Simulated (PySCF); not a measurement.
Highest orbital energy against ionisation energy along group 16

Calculated with PySCF 2.14, no spin-orbit coupling. Each cell gives −ε(HOMO) / ΔSCF in eV; NIST values include spin-orbit coupling, (s) semi-empirical, (t) theoretical.

```
                           species              UHF              LDA              PBE             PBE0           r2SCAN  NIST (lowest levels)
 O²⁺ (ANO-RCC-VTZP, spin-free X2C)  55.789 / 54.596  44.988 / 55.424  45.071 / 55.278  47.906 / 55.309  46.135 / 55.608            54.936 (s)
 S²⁺ (ANO-RCC-VTZP, spin-free X2C)  34.718 / 34.155  28.848 / 34.867  28.949 / 34.829  30.576 / 34.872  29.484 / 35.026      34.86 ± 0.04 (s)
Se²⁺ (ANO-RCC-VTZP, spin-free X2C)  31.448 / 30.998  26.319 / 31.754  26.281 / 31.564  27.768 / 31.628  26.807 / 31.827        31.697 ± 0.019
Te²⁺ (ANO-RCC-VTZP, spin-free X2C)  27.439 / 27.071  23.175 / 27.812  23.071 / 27.560  24.361 / 27.639  23.515 / 27.768          27.84 ± 0.04
Po²⁺ (ANO-RCC-VTZP, spin-free X2C)  26.014 / 25.674  22.029 / 26.449  21.894 / 26.179  23.120 / 26.252  22.297 / 26.331        27.3 ± 0.7 (s)
```

**Question.** How far is −ε(HOMO) from ΔSCF on average for each method, and why?

**Answer.** UHF 0.58 eV; LDA -6.19 eV; PBE -6.03 eV; PBE0 -4.39 eV; r2SCAN -5.66 eV. Hartree-Fock orbital energies lack relaxation and so exceed the ΔSCF value; semilocal functionals have convex E(N) from self-interaction, so their HOMO lies far too high; exact exchange moves hybrids part of the way back.
